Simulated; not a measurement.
Results of a calculation; reference values are marked as such.
S11+, 5 electrons, occupied as 1s1 2s2 2p(1/2: 2, 3/2: 0) (not the ground configuration).

Code: a radial shooting solver on a logarithmic mesh with Libxc functionals. Model: Dirac Kohn-Sham, PBE, spin-unpolarised, spherical densities, finite nucleus; Fermi nuclear charge, rms radius 3.2611 fm.

Energy parts (eV):
part                      energy
total                  -6232.836
kinetic                 6274.299
electron-nucleus      -13228.711
Hartree                 1008.981
exchange-correlation    -287.404

Orbitals (lengths in bohr, moments of r in powers of bohr; <r^-3> diverges for s and p1/2; r(90%) holds 90 % of the orbital's charge):
| orbital | occ. | eigenvalue (eV) | r(90%) | <r^-3> | <1/r> | <r> |
|---|---|---|---|---|---|---|
| 1s1/2 | 1 | -3016.052 | 0.168 | - | 15.96 | 0.09459 |
| 2s1/2 | 2 | -588.4942 | 0.630 | - | 3.618 | 0.4105 |
| 2p1/2 | 2 | -555.7266 | 0.572 | - | 3.592 | 0.3534 |
| 2p3/2 | 0 | -553.5913 | 0.575 | 128.0 | 3.568 | 0.3551 |

The highest occupied level is 2p1/2 at -555.73 eV. The electron density at the nucleus is 1707 e/bohr^3.

The calculation behind this needed 0.05 s (wall time) on one thread (processor not recorded).
